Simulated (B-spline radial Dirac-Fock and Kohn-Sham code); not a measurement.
Core-level shifts of actinium with charge state

Method: Dirac-Fock ΔSCF + Breit + QED. Computed with a radial B-spline solver. Each ion is free and in its tabulated ground configuration. Correlation energy is missing from these numbers.

Reference: Ac⁷²⁺, [Ne] 3s2 3p5, with 1s 113089.9 eV, 2s 25949.6 eV, 2p1/2 25242.4 eV, 3s 10274.1 eV, 3p 9420.0 eV. Shifts from it, in eV (a dash: the subshell is empty, belongs to an open shell averaged over j, or its hole state is left out as unreliable):

```
  ion  configuration       1s      2s   2p1/2      3s      3p
Ac⁷³⁺   [Ne] 3s2 3p4   +255.8  +213.2  +219.2  +148.8  +160.5
Ac⁷⁴⁺   [Ne] 3s2 3p3   +513.9  +427.9       –  +298.5  +322.1
Ac⁷⁵⁺   [Ne] 3s2 3p2        ?       ?       ?       ?       ?
Ac⁷⁶⁺   [Ne] 3s2 3p1  +1036.6  +861.8  +885.5  +600.5  +648.2
```

Task: Give the missing shifts for Ac⁷⁵⁺.

Result: 1s +774.1, 2s +644.1, 2p1/2 +661.4, 3s +449.1, 3p +484.6 (eV).
